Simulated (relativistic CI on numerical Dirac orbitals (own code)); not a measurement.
# Electric-dipole lines of Bk⁹⁶⁺

Calculated at this level of theory: Dirac equation for one electron, model QED (radiative potential, 1s self-energy scaled to tabulated hydrogen-like ionisation energies) (own radial code, finite nucleus).

Configurations in the expansion: 1s, 2s, 2p, 3s, 3p, 3d, 4s, 4p, 4d, 4f, 5s, 5p, 5d, 5f, 5g, 6s, 6p, 6d. Levels of other configurations are missing.

```
λ vac (nm)            Lower            Upper   A (s⁻¹)  log gf  S velocity/length
   0.01066    1s 2S_1/2 [1]   2p 2P°_3/2 [4]  4.75e+16   -0.49               1.00
   0.01123    1s 2S_1/2 [1]   2p 2P°_1/2 [2]  5.85e+16   -0.66               1.00
   0.04978   2p 2P°_3/2 [4]   4d 2D_5/2 [15]  1.83e+15   -0.39               1.00
   0.05142   2p 2P°_1/2 [2]    3d 2D_3/2 [7]  5.84e+15   -0.03               1.00
   0.05573    2s 2S_1/2 [3]   3p 2P°_1/2 [5]  3.04e+15   -0.55               1.00
   0.06654   2p 2P°_3/2 [4]    3d 2D_5/2 [9]  5.59e+15    0.35               1.00
   0.12857    3d 2D_3/2 [7]  5f 2F°_5/2 [21]  4.16e+14   -0.21               1.00
   0.12862   3p 2P°_3/2 [8]   5d 2D_5/2 [22]  3.07e+14   -0.34               1.00
   0.13398    3d 2D_5/2 [9]  5f 2F°_7/2 [24]  4.03e+14   -0.06               1.00
   0.14963   3p 2P°_1/2 [5]   4d 2D_3/2 [12]  4.39e+14   -0.23               1.00
   0.18479    3d 2D_3/2 [7]  4f 2F°_5/2 [14]  1.21e+15    0.57               1.00
   0.18488   3p 2P°_3/2 [8]   4d 2D_5/2 [15]  6.12e+14    0.27               1.00
   0.19488    3d 2D_5/2 [9]  4f 2F°_7/2 [16]  1.21e+15    0.74               1.00
   0.21337    2s 2S_1/2 [3]   2p 2P°_3/2 [4]  1.57e+14   -0.37               1.00
   0.39754   4d 2D_3/2 [12]  5f 2F°_5/2 [21]  2.17e+14    0.49               1.00
   0.39771  4p 2P°_3/2 [13]   5d 2D_5/2 [22]  1.25e+14    0.25               1.00
   0.41621  4f 2F°_5/2 [14]   5g 2G_7/2 [23]  3.73e+14    0.89               1.00
   0.41628   4d 2D_5/2 [15]  5f 2F°_7/2 [24]  2.29e+14    0.68               1.00
   0.42489  4f 2F°_7/2 [16]   5g 2G_9/2 [25]  3.76e+14    1.01               1.00
   0.46622  4p 2P°_3/2 [13]   5s 2S_1/2 [18]  9.85e+13   -0.19               1.00
   0.70399   3p 2P°_1/2 [5]    3d 2D_3/2 [7]  1.86e+13   -0.26               1.00
   0.71491    3s 2S_1/2 [6]   3p 2P°_3/2 [8]  2.60e+13   -0.10               1.00
   0.73278  5p 2P°_3/2 [20]   6d 2D_5/2 [30]  3.66e+13    0.25               1.00
   0.86738  5p 2P°_3/2 [20]   6s 2S_1/2 [27]  3.90e+13   -0.06               1.00
    1.6935  4p 2P°_1/2 [10]   4d 2D_3/2 [12]  5.72e+12   -0.01               1.00
    1.7194   4s 2S_1/2 [11]  4p 2P°_3/2 [13]  6.40e+12    0.05               1.00
    3.3560  5p 2P°_1/2 [17]   5d 2D_3/2 [19]  2.02e+12    0.14               1.00
    3.4070   5s 2S_1/2 [18]  5p 2P°_3/2 [20]  2.09e+12    0.16               1.01
    5.8690  6p 2P°_1/2 [26]   6d 2D_3/2 [28]  8.33e+11    0.24               1.00
    5.9577   6s 2S_1/2 [27]  6p 2P°_3/2 [29]  8.33e+11    0.25               1.01
```

Terms are leading LS components. Brackets give the number of a level in order of energy, since labels repeat. The list gives strong lines, with weight on those to low levels. Levels whose partners in the same complex of configurations lie outside the list can be far off, and so can their lines. Rates are taken at the computed energies, electric ones in the length gauge. A velocity-to-length ratio far from 1 marks an uncertain rate.

(1) From the table, what is the radiative lifetime of 2p 2P°_3/2?

Answers

(1) The listed rates from this level add up to about 4.76e+16 s⁻¹, 99 % of its decay; with all channels τ = 2.08e-17 s.

A run of the calculation behind this took 1.4 s on one thread (processor not recorded).
